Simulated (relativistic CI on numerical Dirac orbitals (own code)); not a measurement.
**Energy levels of Rf48+**

Calculated at this level of theory: Dirac-Coulomb-Breit CI, KLI orbitals optimised for each configuration, QED by a radiative potential, unscaled Slater integrals (own radial code, finite nucleus).

Configurations in the expansion (outside the closed core [Ar] 3d10): 4s²4p⁶4d¹⁰4f¹⁰, 4s²4p⁶4d⁹4f¹¹, 4s²4p⁶4d¹⁰4f⁹5s, 4s²4p⁶4d⁸4f¹², 4s²4p⁵4d¹⁰4f¹¹, 4s²4p⁶4d¹⁰4f⁸5s², 4s²4p⁶4d¹⁰4f⁹5p, 4s²4p⁶4d¹⁰4f⁸5s5p, 4s²4p⁶4d⁹4f¹⁰5s, 4s²4p⁴4d¹⁰4f¹², 4s4p⁶4d¹⁰4f¹¹, 4s²4p⁵4d⁹4f¹², 4p⁶4d¹⁰4f¹², 4s4p⁶4d⁹4f¹², 4p⁶4d¹⁰4f¹¹5s, 4p⁶4d¹⁰4f¹¹5p, 4p⁶4d¹⁰4f¹⁰5s². Levels of other configurations are missing.

The lowest level is 4s²4p⁶4d¹⁰4f¹⁰ ⁵I8, with 52 % of that term; Hund's rules for 4s²4p⁶4d¹⁰4f¹⁰ give ⁵I with J = 8, in agreement.

```tsv
No.	Configuration	Term	J	E (cm⁻¹)	%	Landé g	Lifetime (s)	jj configuration (%)
1	4s²4p⁶4d¹⁰4f¹⁰	⁵I	8	0	52	1.169		4f7/2^4 (96)
2	4s²4p⁶4d¹⁰4f¹⁰	³G	5	58051	47	1.165		4f7/2^4 (97)
3	4s²4p⁶4d¹⁰4f¹⁰	³D	2	66468	29	1.171		4f7/2^4 (99)
4	4s²4p⁶4d¹⁰4f¹⁰	³H	6	98422	48	1.161	3.18e-02	4f7/2^4 (91)
5	4s²4p⁶4d¹⁰4f¹⁰	³F	4	112913	50	1.183	6.41e+00	4f7/2^4 (93)
6	4s²4p⁶4d¹⁰4f¹⁰	³F	4	120455	37	1.123	4.62e-02	4f7/2^4 (95)
7	4s²4p⁶4d¹⁰4f¹⁰	¹D	2	166698	28	1.160	4.10e-03	4f7/2^4 (89)
8	4s²4p⁶4d¹⁰4f¹⁰	⁵I	7	193176	74	1.128	4.00e-06	4f5/2^5 4f7/2^5 (97)
9	4s²4p⁶4d¹⁰4f¹⁰	⁵I	8	226113	38	1.093	6.18e-06	4f5/2^5 4f7/2^5 (94)
10	4s²4p⁶4d¹⁰4f¹⁰	⁵F	5	247876	37	1.134	6.49e-06	4f5/2^5 4f7/2^5 (96)
11	4s²4p⁶4d¹⁰4f¹⁰	³G	4	250719	38	1.059	4.69e-06	4f5/2^5 4f7/2^5 (98)
12	4s²4p⁶4d¹⁰4f¹⁰	³P	0	254149	55		2.66e-01	4f7/2^4 (84)
13	4s²4p⁶4d¹⁰4f¹⁰	⁵G	6	256211	41	1.195	1.29e-05	4f5/2^5 4f7/2^5 (93)
14	4s²4p⁶4d¹⁰4f¹⁰	⁵F	3	261874	41	1.218	8.02e-06	4f5/2^5 4f7/2^5 (98)
15	4s²4p⁶4d¹⁰4f¹⁰	³D	1	262296	53	0.574	5.85e-06	4f5/2^5 4f7/2^5 (99)
16	4s²4p⁶4d¹⁰4f¹⁰	³L	9	264649	79	1.083	4.66e-05	4f5/2^5 4f7/2^5 (100)
17	4s²4p⁶4d¹⁰4f¹⁰	⁵S	2	264727	36	1.333	7.01e-06	4f5/2^5 4f7/2^5 (97)
18	4s²4p⁶4d¹⁰4f¹⁰	⁵G	5	282210	48	1.230	6.38e-06	4f5/2^5 4f7/2^5 (93)
19	4s²4p⁶4d¹⁰4f¹⁰	³I	7	285680	49	1.057	3.22e-05	4f5/2^5 4f7/2^5 (97)
20	4s²4p⁶4d¹⁰4f¹⁰	³M	10	294082	83	1.075	9.34e-03	4f5/2^5 4f7/2^5 (98)
21	4s²4p⁶4d¹⁰4f¹⁰	³F	3	296389	44	1.032	5.65e-06	4f5/2^5 4f7/2^5 (97)
22	4s²4p⁶4d¹⁰4f¹⁰	⁵D	4	296444	31	1.129	9.79e-06	4f5/2^5 4f7/2^5 (94)
23	4s²4p⁶4d¹⁰4f¹⁰	¹I	6	313010	32	1.019	3.71e-05	4f5/2^5 4f7/2^5 (96)
24	4s²4p⁶4d¹⁰4f¹⁰	³G	5	318667	28	1.022	1.47e-05	4f5/2^5 4f7/2^5 (95)
25	4s²4p⁶4d¹⁰4f¹⁰	⁵D	3	326328	41	1.267	6.88e-06	4f5/2^5 4f7/2^5 (96)
26	4s²4p⁶4d¹⁰4f¹⁰	³H	4	330296	35	1.000	1.74e-05	4f5/2^5 4f7/2^5 (97)
27	4s²4p⁶4d¹⁰4f¹⁰	³H	6	331579	27	1.061	1.13e-05	4f5/2^5 4f7/2^5 (90)
28	4s²4p⁶4d¹⁰4f¹⁰	¹D	2	332195	30	1.066	4.06e-05	4f5/2^5 4f7/2^5 (91)
29	4s²4p⁶4d¹⁰4f¹⁰	¹L	8	342343	40	1.037	2.99e-04	4f5/2^5 4f7/2^5 (94)
30	4s²4p⁶4d¹⁰4f¹⁰	¹K	7	361203	38	1.042	4.59e-05	4f5/2^5 4f7/2^5 (95)
31	4s²4p⁶4d¹⁰4f¹⁰	⁵D	1	367784	45	1.359	6.22e-06	4f5/2^5 4f7/2^5 (93)
32	4s²4p⁶4d¹⁰4f¹⁰	³F	2	369716	56	0.884	1.14e-05	4f5/2^5 4f7/2^5 (92)
33	4s²4p⁶4d¹⁰4f¹⁰	¹G	4	373630	32	0.996	1.05e-05	4f5/2^5 4f7/2^5 (90)
34	4s²4p⁶4d¹⁰4f¹⁰	³G	3	376166	40	0.938	3.54e-05	4f5/2^5 4f7/2^5 (93)
35	4s²4p⁶4d¹⁰4f¹⁰	³H	5	389141	45	1.039	1.17e-05	4f5/2^5 4f7/2^5 (94)
36	4s²4p⁶4d¹⁰4f¹⁰	⁵I	6	412354	61	1.086	2.14e-06	4f5/2^4 4f7/2^6 (95)
37	4s²4p⁶4d¹⁰4f¹⁰	⁵I	5	444444	35	1.103	3.09e-06	4f5/2^4 4f7/2^6 (93)
38	4s²4p⁶4d¹⁰4f¹⁰	³G	4	450176	45	1.024	1.06e-05	4f5/2^5 4f7/2^5 (76)
39	4s²4p⁶4d¹⁰4f¹⁰	⁵I	4	455625	23	1.019	2.91e-06	4f5/2^4 4f7/2^6 (87)
40	4s²4p⁶4d¹⁰4f¹⁰	³I	7	456400	32	1.046	3.40e-06	4f5/2^4 4f7/2^6 (92)
41	4s²4p⁶4d¹⁰4f¹⁰	⁵F	2	457881	62	1.031	3.18e-06	4f5/2^4 4f7/2^6 (93)
42	4s²4p⁶4d¹⁰4f¹⁰	³K	8	457994	38	1.025	3.41e-06	4f5/2^4 4f7/2^6 (97)
43	4s²4p⁶4d¹⁰4f¹⁰	³I	6	458983	44	1.008	5.77e-05	4f5/2^5 4f7/2^5 (89)
44	4s²4p⁶4d¹⁰4f¹⁰	³P	0	459104	94		1.87e-05	4f5/2^4 4f7/2^6 (47)
45	4s²4p⁶4d¹⁰4f¹⁰	³F	3	465333	28	1.053	5.05e-06	4f5/2^5 4f7/2^5 (55)
46	4s²4p⁶4d¹⁰4f¹⁰	³P	1	469300	51	1.036	5.18e-06	4f5/2^4 4f7/2^6 (72)
47	4s²4p⁶4d¹⁰4f¹⁰	³G	3	471540	37	0.984	4.06e-06	4f5/2^4 4f7/2^6 (56)
48	4s²4p⁶4d¹⁰4f¹⁰	⁵S	2	475362	24	1.229	4.27e-06	4f5/2^4 4f7/2^6 (69)
49	4s²4p⁶4d¹⁰4f¹⁰	³M	9	485790	79	1.024	5.50e-06	4f5/2^4 4f7/2^6 (100)
50	4s²4p⁶4d¹⁰4f¹⁰	⁵G	4	486491	57	1.163	2.72e-06	4f5/2^4 4f7/2^6 (94)
51	4s²4p⁶4d¹⁰4f¹⁰	¹D	2	489369	24	1.032	6.77e-06	4f5/2^4 4f7/2^6 (51)
52	4s²4p⁶4d¹⁰4f¹⁰	³F	4	490140	32	1.190	4.98e-06	4f5/2^4 4f7/2^6 (95)
53	4s²4p⁶4d¹⁰4f¹⁰	³H	5	493652	49	1.010	1.38e-05	4f5/2^5 4f7/2^5 (75)
54	4s²4p⁶4d¹⁰4f¹⁰	³H	6	496807	47	1.013	5.74e-06	4f5/2^4 4f7/2^6 (92)
55	4s²4p⁶4d¹⁰4f¹⁰	¹L	8	503160	40	1.028	8.01e-06	4f5/2^4 4f7/2^6 (94)
56	4s²4p⁶4d¹⁰4f¹⁰	³P	1	504707	54	1.006	7.78e-06	4f5/2^5 4f7/2^5 (72)
57	4s²4p⁶4d¹⁰4f¹⁰	³F	2	506656	37	0.883	3.86e-06	4f5/2^4 4f7/2^6 (89)
58	4s²4p⁶4d¹⁰4f¹⁰	⁵D	3	508415	37	1.225	5.06e-06	4f5/2^4 4f7/2^6 (97)
59	4s²4p⁶4d¹⁰4f¹⁰	³K	7	512652	39	0.985	7.17e-06	4f5/2^4 4f7/2^6 (93)
60	4s²4p⁶4d¹⁰4f¹⁰	³I	5	518665	33	1.007	5.73e-06	4f5/2^4 4f7/2^6 (75)
61	4s²4p⁶4d¹⁰4f¹⁰	³I	6	526935	40	1.041	6.17e-06	4f5/2^4 4f7/2^6 (93)
62	4s²4p⁶4d¹⁰4f¹⁰	³P	0	532067	73		6.82e-06	4f5/2^4 4f7/2^6 (63)
63	4s²4p⁶4d¹⁰4f¹⁰	³F	4	541401	39	1.050	4.29e-06	4f5/2^4 4f7/2^6 (97)
64	4s²4p⁶4d¹⁰4f¹⁰	³H	5	543147	51	1.064	5.21e-06	4f5/2^4 4f7/2^6 (94)
65	4s²4p⁶4d¹⁰4f¹⁰	¹N	10	545308	83	1.009	1.17e-05	4f5/2^4 4f7/2^6 (98)
66	4s²4p⁶4d¹⁰4f¹⁰	⁵D	2	550826	48	1.361	2.76e-06	4f5/2^4 4f7/2^6 (95)
67	4s²4p⁶4d¹⁰4f¹⁰	³F	3	557867	53	1.001	5.23e-06	4f5/2^4 4f7/2^6 (94)
68	4s²4p⁶4d¹⁰4f¹⁰	³K	6	565390	50	1.008	3.71e-06	4f5/2^4 4f7/2^6 (97)
69	4s²4p⁶4d¹⁰4f¹⁰	¹L	8	569932	51	1.023	1.04e-05	4f5/2^4 4f7/2^6 (96)
70	4s²4p⁶4d¹⁰4f¹⁰	³H	4	572098	41	0.932	6.24e-06	4f5/2^4 4f7/2^6 (97)
```

Energies count from the lowest computed level; lifetimes are radiative, by E1, M1, E2, M2 decay to levels of this space only; some are left blank where a channel outside the calculation adds to the decay or the decay crosses a small, uncertain gap. Filled j subshells are mostly left out of the jj labels.

The mean weight of the leading LS term, summed over parents, in these 70 levels is 45 %, and that of the leading jj configuration (from the same eigenvectors) 90 %, so jj coupling describes them better and the LS labels are nominal.

At this charge energies of transitions that change n are usually good to better than 1 %, and those within a shell (Δn = 0) to a few per cent.

LS names give the leading component of a level, which can be under half, so a name can repeat, a term be missing and a line seem to break the LS rules.

Time and hardware: the run behind this took 22 s of wall time on one thread (processor not recorded).
